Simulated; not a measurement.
`CC(C)[O][GeH]` → `[OH][GeH]` + propene  (alkene loss)

Isolated molecules relaxed with PBE0-D4/def2-TZVP; ΔE leaves out vibrations. CBS: MP2 limit from def2 TZ/QZ plus the TZ coupled-cluster correction, frozen cores. DFT in def2-TZVPP. For Ge outer-core shells are correlated without core-valence functions, which leaves a few kJ/mol of doubt a bond. Scalar relativity is left out up to krypton. Each species was taken in one conformer, which may not be the lowest.

| species | B97M-V energy (Eh) |
| --- | --- |
| `CC(C)[O][GeH]` | -2271.02579 |
| `[OH][GeH]` | -2153.04401 |
| `C=CC` | -117.95229 |

Task: Work out ΔE.

Result: ΔE = (-2153.04401) + (-117.95229) − (-2271.02579) = 0.02949 Eh = +77.4 kJ/mol. CCSD(T)/CBS gives +74.4 kJ/mol.

Largest T1 diagnostic among the species: 0.016.

The D4 term adds +17.8 kJ/mol with B3LYP and +9.9 kJ/mol with PBE0; it sums over pairs of atoms, weighted by their polarisabilities, and B3LYP, whose exchange is more repulsive, gets the larger term. Leaving LDA and LC-ωPBE aside and taking each functional with its dispersion term where it has one, the values, not all of them listed here, spread over 24.6 kJ/mol, from BLYP-D4 to PBE-QIDH. LDA lies +47.2 kJ/mol from PBE without D4. At CCSD(T), def2-SVP lies +17.0 kJ/mol from the extrapolated value and def2-TZVPP +0.2 kJ/mol.

B3LYP here is the variant with VWN-RPA as its local correlation; programs differ in this.

Wall-clock times of runs on species here (4 to 13 atoms): BLYP-D4/def2-TZVPP single point (3 runs), 0.75 to 3.5 s each; PBE0-D4/def2-TZVP vibrational analysis (3 runs), 14 s to 5.9 min each. They ran on 2 to 4 threads of AMD EPYC 7R13 or AMD EPYC 7R43 (where recorded). Some hosts were shared, so the times are rough. The program was a development build.
